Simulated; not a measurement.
Geometry (Å), basis cc-pVTZ-DK:
```xyz
4

H     -0.00645    -0.10946    -1.95909
Si     0.00777     0.04939    -0.50151
N     -0.01416    -0.08752     0.99752
H     -0.00328     0.03067     1.99765
```

Output of a run of the program:

```
Functional definition: HF
integrals: 0.08 GiB planned
541 factors; integrals over basis functions are off by at most 1.1e-3 eV
mean field: 0.15 GiB planned
mean field evaluation 1: about -9372.3074 eV, gradient 7.2e1 eV
mean field evaluation 2: about -9372.3177 eV, gradient 7.2e1 eV
mean field evaluation 4: about -9383.4403 eV, gradient 8.2e0 eV
mean field evaluation 8: about -9383.6506 eV, gradient 5.6e-2 eV
mean field evaluation 16: about -9383.6290 eV, gradient 1.2e0 eV
mean field evaluation 32: about -9371.8167 eV, gradient 4.4e-3 eV
mean field evaluation 64: about -9371.6056 eV, gradient 3.0e0 eV
mean field -9383.65059634 eV, -344.8427989486 hartree, gradient 3.6e-6 eV, S^2 0.000000; 0 other end points of the search recorded, 0 dependent functions left out
6 core orbitals not correlated
reference -9383.65059634 eV, -344.8427989486 hartree; 5, 5 occupied and 81, 81 virtual orbitals, 541 factors
second order -8.40618629 eV of doubles, -0.00000000 eV of singles
coupled cluster: 0.18 GiB planned
cycle   1  -8.25267566 eV  change    1.5e-1 eV  update   1.1e-1
cycle   2  -8.56254177 eV  change   -3.1e-1 eV  update   4.1e-2
cycle   3  -8.68322497 eV  change   -1.2e-1 eV  update   2.3e-2
cycle   4  -8.67121922 eV  change    1.2e-2 eV  update   6.2e-3
cycle   5  -8.67318834 eV  change   -2.0e-3 eV  update   2.7e-3
cycle   6  -8.67349657 eV  change   -3.1e-4 eV  update   6.5e-4
cycle   7  -8.67340015 eV  change    9.6e-5 eV  update   3.0e-4
cycle   8  -8.67349954 eV  change   -9.9e-5 eV  update   1.3e-4
cycle   9  -8.67346302 eV  change    3.7e-5 eV  update   6.4e-5
cycle  10  -8.67342348 eV  change    4.0e-5 eV  update   2.3e-5
cycle  11  -8.67343930 eV  change   -1.6e-5 eV  update   9.4e-6
cycle  12  -8.67343920 eV  change    9.9e-8 eV  update   3.1e-6
perturbative correction -0.46518843 eV, -0.0170953596 hartree
Total energy: -9392.78922398 eV, -345.1786373199 hartree
Relativity: scalar
```

Write an input that produces this run.

One answer among several that fit: 
Input:
```yaml
crystal:
  periodic: [false, false, false]
  atoms:
    - {symbol: H, position_ang: [-0.00644574, -0.10946203, -1.95909442]}
    - {symbol: Si, position_ang: [0.00777314, 0.04938620, -0.50151211]}
    - {symbol: N, position_ang: [-0.01415663, -0.08751590, 0.99751557]}
    - {symbol: H, position_ang: [-0.00328183, 0.03066650, 1.99765498]}
basis:
  gaussian:
    orbitals: cc-pVTZ-DK
total_charge: 1
magnetization: {spin_polarized: false}
correlation: {method: ccsd_t, electrons: outside_noble_gas}
```
